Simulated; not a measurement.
All-electron atom: the neptunium ion Np58+ in [Ar] 3d10 4s2 4p5.

Method: Dirac Kohn-Sham, OLYP, spin-unpolarised, spherical densities, finite nucleus; open shells fill j = l - 1/2 first; Fermi nuclear charge, rms radius 5.7436 fm; computed with a radial shooting solver on a logarithmic mesh with Libxc functionals.

Energy parts (hartree):
| part | energy |
|---|---|
| total | -26159.8624 |
| kinetic | 32766.3088 |
| electron-nucleus | -63149.5355 |
| Hartree | 4581.5450 |
| exchange-correlation | -358.1807 |

Orbitals (lengths in bohr, moments of r in powers of bohr):
| orbital | occ. | eigenvalue (hartree) | <1/r> | <r^2> | small-component weight |
|---|---|---|---|---|---|
| 1s1/2 | 2 | -4486.725 | 124.8 | 0.0002543 | 1.30e-01 |
| 2s1/2 | 2 | -941.5242 | 31.69 | 0.003727 | 3.09e-02 |
| 2p1/2 | 2 | -913.8294 | 31.66 | 0.002558 | 3.11e-02 |
| 2p3/2 | 4 | -765.1102 | 23.11 | 0.003713 | 2.62e-02 |
| 3s1/2 | 2 | -324.9905 | 11.71 | 0.02344 | 1.10e-02 |
| 3p1/2 | 2 | -312.6352 | 11.62 | 0.02095 | 1.09e-02 |
| 3p3/2 | 4 | -276.9890 | 9.366 | 0.02653 | 9.53e-03 |
| 3d3/2 | 4 | -257.8903 | 9.245 | 0.01971 | 9.36e-03 |
| 3d5/2 | 6 | -250.5873 | 8.794 | 0.02117 | 9.02e-03 |
| 4s1/2 | 2 | -156.0459 | 5.611 | 0.09165 | 4.93e-03 |
| 4p1/2 | 2 | -150.5338 | 5.536 | 0.08893 | 4.86e-03 |
| 4p3/2 | 3 | -138.4090 | 4.750 | 0.1053 | 4.42e-03 |

The highest occupied level is 4p3/2 at -3766.3 eV. The density falls to 0.001 e/bohr^3 at r = 0.78 bohr. Summed over all electrons, <r^2> = 1.106 bohr^2, which gives a Langevin (diamagnetic) susceptibility term of -0.876 x 10^-6 cm^3/mol. The electron density at the nucleus is 6.767e+06 e/bohr^3.

Run time: the run behind this needed 0.08 s of wall time on one thread (processor not recorded).
